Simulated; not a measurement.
C2H7NSi, SMILES `C/N=C\[SiH3]`. Charge 0, multiplicity 1. The geometry is a stationary point of PBE0-D4/def2-TZVP.

```xyz
11

C    -1.636   -0.202    0.119
N    -0.893   -0.241   -1.109
C     0.361   -0.074   -1.086
Si    1.487    0.242    0.418
H    -2.396    0.582    0.047
H    -2.172   -1.148    0.239
H    -1.031   -0.023    1.021
H     0.858   -0.119   -2.062
H     1.435   -0.885    1.386
H     1.114    1.495    1.126
H     2.874    0.372   -0.098
```

(1) What is the dipole moment at ωB97M-V/def2-TZVPP? (Estimate.)

(2) And with PBE, r2SCAN, B3LYP? (Estimate.)

(3) Give the Mulliken charges with ωB97M-V, B3LYP, PBE in def2-TZVPP. (Best estimate.)

Results:

(1) Computed: 1.09 D, with components (0.32, 0.16, 1.03) D in this frame, pointing from negative to positive charge.

(2) Computed: PBE 0.93 D, r2SCAN 0.97 D, B3LYP 1.05 D.

(3) The program gave:
```json
{"atom": "C1", "ωB97M-V": "-0.17", "B3LYP": "-0.09", "PBE": "-0.10"}
{"atom": "N2", "ωB97M-V": "-0.18", "B3LYP": "-0.18", "PBE": "-0.15"}
{"atom": "C3", "ωB97M-V": "-0.15", "B3LYP": "-0.14", "PBE": "-0.11"}
{"atom": "Si4", "ωB97M-V": "0.13", "B3LYP": "0.24", "PBE": "0.15"}
{"atom": "H5", "ωB97M-V": "0.12", "B3LYP": "0.10", "PBE": "0.10"}
{"atom": "H6", "ωB97M-V": "0.12", "B3LYP": "0.10", "PBE": "0.10"}
{"atom": "H7", "ωB97M-V": "0.07", "B3LYP": "0.04", "PBE": "0.04"}
{"atom": "H8", "ωB97M-V": "0.11", "B3LYP": "0.11", "PBE": "0.09"}
{"atom": "H9", "ωB97M-V": "-0.01", "B3LYP": "-0.05", "PBE": "-0.04"}
{"atom": "H10", "ωB97M-V": "-0.01", "B3LYP": "-0.05", "PBE": "-0.04"}
{"atom": "H11", "ωB97M-V": "-0.02", "B3LYP": "-0.07", "PBE": "-0.05"}
```

B3LYP here is the variant with VWN-RPA as its local correlation; programs differ in this.

Wall times of runs on this molecule (11 atoms): PBE0-D4/def2-TZVPP single point, 3.8 s; B97M-V/def2-TZVPP single point, 15 s; wB97M-V/def2-TZVPP single point, 17 s; PBE0-D4/def2-TZVP relaxation, 24 s; PBE0-D4/def2-TZVP vibrational analysis, 3.1 min. They ran on 2 threads of Arm Neoverse V1. The hosts were shared, so the times are rough. The program was a development build.
